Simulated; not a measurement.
Cost and result up the ladder for (Cl2Al-mu-NCS)2 (Al₂C₂S₂N₂Cl₄) (12 atoms). Total charge 0; singlet. Geometry: PBE0-D4/def2-SVP.

| atom | x (Å) | y (Å) | z (Å) |
| --- | --- | --- | --- |
| Al1 | -0.982 | -0.550 | -0.895 |
| Cl2 | -1.751 | -2.467 | -0.550 |
| Cl3 | -1.642 | 0.562 | -2.542 |
| N4 | -0.954 | 0.515 | 0.730 |
| C5 | -1.848 | 1.011 | 1.406 |
| S6 | -2.978 | 1.638 | 2.260 |
| Al7 | 0.981 | 0.532 | 0.907 |
| Cl8 | 1.618 | -0.609 | 2.543 |
| Cl9 | 1.772 | 2.445 | 0.593 |
| N10 | 0.954 | -0.514 | -0.730 |
| C11 | 1.850 | -0.985 | -1.424 |
| S12 | 2.980 | -1.579 | -2.299 |

The program on 4 threads of Arm Neoverse V2 on a shared host. Times are rough, and most runs start from the orbitals of an earlier one. r2SCAN0-D4/def2-TZVP serves as the yardstick here, not as an exact answer. Differences are given only for rows in sets of like size (and for xTB, whose basis is part of the method), since another set adds its own error. Binding counts from free atoms at the same level (Al doublet, Cl doublet, N quartet, C triplet, S triplet; other spins of the atoms weren't run), without zero-point energy or a counterpoise term.

Correlated methods freeze 44 core orbitals. The rows differ in basis, and correlated rows in double-zeta sets carry the largest basis error.

Correlated methods converge slowly with the basis, most of all in double-zeta sets.

| level | functions | wall time | binding energy per atom (eV) | difference from r2SCAN0-D4/def2-TZVP (eV) |
| --- | --- | --- | --- | --- |
| HF/STO-3G | 92 | 0.95 s | 3.57 | – |
| PBE-D4/def2-SVP | 200 | 4.1 s | 4.61 | – |
| LDA (SPW92)/def2-TZVP | 420 | 6.5 s | 5.11 | 0.81 |
| MP2/def2-SVP | 200 | 6.5 s | 4.27 | – |
| PBE0-D4/def2-SVP | 200 | 7 s | 4.44 | – |
| PBE-D4/def2-TZVP | 420 | 11 s | 4.56 | 0.26 |
| r2SCAN-D4/def2-TZVP (with forces) | 420 | 27 s | 4.45 | 0.15 |
| PBE0-D4/def2-TZVP | 420 | 30 s | 4.41 | 0.11 |
| r2SCAN0-D4/def2-TZVP | 420 | 42 s | 4.30 | 0.00 |
